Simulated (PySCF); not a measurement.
## Atomic charges against the basis set

C₆H₇N.
Geometry (PBE0-D3(BJ)/def2-SVP, Å), atoms numbered from 1 in this order:
```
atom  x, y, z in Å
C1    -2.0475    0.1548    0.0777
C2    -0.5597   -0.0197    0.0216
C3     0.3249    1.0308    0.2803
C4     1.6969    0.8004    0.2412
C5     2.1450   -0.4849   -0.0596
N6     1.3220   -1.4979   -0.3153
C7     0.0152   -1.2632   -0.2750
H8    -2.5600   -0.5476   -0.5955
H9    -2.3444    1.1761   -0.2013
H10   -2.4285   -0.0310    1.0958
H11   -0.0624    2.0279    0.5094
H12    2.4099    1.6041    0.4374
H13    3.2186   -0.7028   -0.0987
H14   -0.6384   -2.1169   -0.4967
```

PBE0 throughout (PySCF), one geometry, spherical d and f functions. Geometry: PBE0-D3(BJ)/def2-SVP; no solvent, vibrations or thermal averaging. The first 7 of 12 kinds of atom are listed.

Mulliken charges (e):

| basis | functions | C1 | C2 | C3 | C4 | C5 | N6 | C7 |
| --- | --- | --- | --- | --- | --- | --- | --- | --- |
| STO-3G | 42 | -0.240 | +0.001 | -0.081 | -0.090 | +0.003 | -0.236 | +0.003 |
| pcSseg-0 | 77 | -0.599 | -0.296 | -0.125 | -0.307 | +0.100 | -0.654 | +0.167 |
| 6-31G | 77 | -0.559 | +0.061 | -0.160 | -0.170 | -0.020 | -0.391 | -0.037 |
| 6-31G* | 112 | -0.608 | +0.107 | -0.166 | -0.189 | -0.006 | -0.381 | -0.036 |
| cc-pVDZ | 133 | -0.004 | -0.234 | +0.075 | -0.071 | +0.107 | -0.225 | +0.123 |
| def2-SVP | 133 | +0.004 | -0.180 | +0.033 | -0.060 | +0.044 | -0.166 | +0.049 |
| pcSseg-1 | 154 | -0.145 | -0.436 | +0.043 | -0.181 | +0.140 | -0.414 | +0.210 |
| aug-cc-pVDZ | 224 | +0.149 | +0.843 | +0.789 | +0.629 | +0.085 | -0.473 | +0.400 |
| 6-311+G(2d,p) | 231 | -0.752 | +0.836 | -0.200 | -0.048 | -0.067 | -0.290 | -0.414 |
| def2-TZVP | 259 | -0.389 | +0.148 | -0.208 | -0.077 | -0.065 | -0.200 | -0.106 |
| cc-pVTZ | 308 | -0.289 | +0.054 | -0.122 | -0.125 | -0.064 | -0.158 | -0.084 |
| IGLO-III | 315 | -0.422 | +0.180 | -0.111 | -0.088 | +0.018 | -0.356 | +0.004 |

IAO charges (e):

```tsv
basis	functions	C1	C2	C3	C4	C5	N6	C7
STO-3G	42	-0.398	-0.020	-0.126	-0.152	-0.061	-0.178	-0.058
pcSseg-0	77	-0.428	-0.020	-0.132	-0.177	-0.033	-0.253	-0.032
6-31G	77	-0.442	-0.004	-0.139	-0.175	-0.040	-0.256	-0.043
6-31G*	112	-0.422	-0.011	-0.128	-0.173	-0.015	-0.273	-0.016
cc-pVDZ	133	-0.422	-0.008	-0.132	-0.176	-0.017	-0.267	-0.019
def2-SVP	133	-0.411	-0.010	-0.128	-0.173	-0.015	-0.266	-0.017
pcSseg-1	154	-0.419	-0.013	-0.132	-0.178	-0.017	-0.274	-0.019
aug-cc-pVDZ	224	-0.432	-0.009	-0.135	-0.181	-0.018	-0.280	-0.020
6-311+G(2d,p)	231	-0.434	-0.010	-0.134	-0.181	-0.017	-0.281	-0.019
def2-TZVP	259	-0.433	-0.010	-0.134	-0.181	-0.016	-0.280	-0.018
cc-pVTZ	308	-0.435	-0.010	-0.134	-0.181	-0.017	-0.277	-0.019
IGLO-III	315	-0.435	-0.010	-0.135	-0.182	-0.017	-0.281	-0.019
```

Hirshfeld charges (e):

```
        basis  functions      C1      C2      C3      C4      C5      N6      C7
       STO-3G         42  -0.032  +0.005  -0.022  -0.029  +0.033  -0.173  +0.029
     pcSseg-0         77  -0.099  +0.007  -0.038  -0.052  +0.011  -0.159  +0.007
        6-31G         77  -0.094  +0.007  -0.040  -0.051  +0.010  -0.178  +0.007
       6-31G*        112  -0.096  +0.005  -0.037  -0.052  +0.013  -0.175  +0.011
      cc-pVDZ        133  -0.106  +0.005  -0.038  -0.054  +0.009  -0.152  +0.008
     def2-SVP        133  -0.110  +0.007  -0.038  -0.054  +0.011  -0.158  +0.009
     pcSseg-1        154  -0.112  +0.004  -0.039  -0.055  +0.010  -0.166  +0.010
  aug-cc-pVDZ        224  -0.119   0.000  -0.040  -0.057  +0.006  -0.170  +0.007
6-311+G(2d,p)        231  -0.110  -0.003  -0.039  -0.056  +0.007  -0.172  +0.008
    def2-TZVP        259  -0.115  +0.001  -0.039  -0.056  +0.007  -0.168  +0.008
      cc-pVTZ        308  -0.116  +0.003  -0.039  -0.056  +0.007  -0.164  +0.008
     IGLO-III        315  -0.118  +0.001  -0.040  -0.056  +0.006  -0.169  +0.007
```

ESP-fitted charges (e):

```csv
basis,functions,C1,C2,C3,C4,C5,N6,C7
STO-3G,42,-0.600,-0.004,+0.134,-0.440,+0.455,-0.607,+0.353
pcSseg-0,77,-0.737,-0.052,+0.144,-0.630,+0.549,-0.765,+0.438
6-31G,77,-0.601,-0.080,+0.164,-0.590,+0.519,-0.735,+0.425
6-31G*,112,-0.619,+0.025,+0.073,-0.505,+0.399,-0.605,+0.290
cc-pVDZ,133,-0.547,+0.008,+0.065,-0.490,+0.380,-0.569,+0.269
def2-SVP,133,-0.547,-0.026,+0.098,-0.521,+0.433,-0.622,+0.327
pcSseg-1,154,-0.591,-0.038,+0.109,-0.574,+0.465,-0.667,+0.350
aug-cc-pVDZ,224,-0.637,+0.025,+0.103,-0.563,+0.445,-0.649,+0.320
"6-311+G(2d,p)",231,-0.661,+0.052,+0.081,-0.551,+0.424,-0.638,+0.298
def2-TZVP,259,-0.660,+0.059,+0.076,-0.539,+0.417,-0.623,+0.290
cc-pVTZ,308,-0.634,+0.047,+0.075,-0.524,+0.406,-0.608,+0.285
IGLO-III,315,-0.641,+0.044,+0.087,-0.544,+0.430,-0.639,+0.305
```

**Question.** Which scheme is steadiest as the basis changes?

**Answer.** Largest range over the bases for any column: Hirshfeld 0.09 e, IAO 0.10 e, ESP-fitted 0.20 e, Mulliken 1.28 e. Hirshfeld charges move least and Mulliken charges most, counted in e. Without the minimal STO-3G basis the ranges are Hirshfeld 0.03, IAO 0.03, ESP-fitted 0.20, Mulliken 1.28 e.

**Question.** How much do the charges still move between the two largest bases, cc-pVTZ and IGLO-III?

**Answer.** At most, over all atoms: Mulliken 0.198 e, IAO 0.004 e, Hirshfeld 0.005 e, ESP-fitted 0.031 e.

**Question.** What do the same runs give for the total energy, the frontier levels and the dipole moment?

**Answer.** 
```csv
basis,energy (Eh),HOMO (eV),LUMO (eV),μ (D)
STO-3G,-283.7400,-4.68,2.23,2.22
pcSseg-0,-286.6077,-6.97,-0.65,2.78
6-31G,-287.1791,-6.85,-0.36,2.75
6-31G*,-287.2545,-7.03,-0.35,2.40
cc-pVDZ,-287.2782,-7.10,-0.50,2.29
def2-SVP,-287.0529,-7.14,-0.60,2.41
pcSseg-1,-287.2214,-7.30,-0.73,2.50
aug-cc-pVDZ,-287.2919,-7.29,-0.80,2.49
"6-311+G(2d,p)",-287.3346,-7.30,-0.81,2.52
def2-TZVP,-287.3577,-7.28,-0.75,2.44
cc-pVTZ,-287.3509,-7.25,-0.69,2.39
IGLO-III,-287.3636,-7.30,-0.80,2.49
```

The dipole is fixed by the density alone, so its range of 0.56 D shows that the density itself changes with the basis, not only its division among atoms.

Cost: 12 timed runs behind this (inputs of 14 atoms) needed 2.8 to 39 s of wall time each (median 15 s), on one thread of Arm Neoverse V1 (where recorded). Of these: PBE0/STO-3G NMR shielding, 2.8 s; PBE0/6-31G NMR shielding, 5.9 s; PBE0/def2-SVP NMR shielding, 9.8 s; PBE0/aug-cc-pVDZ NMR shielding, 24 s; PBE0/def2-TZVP NMR shielding, 30 s; PBE0/cc-pVTZ NMR shielding, 39 s. This isn't a like-for-like benchmark. Some hosts were shared with other jobs, which can slow a run.
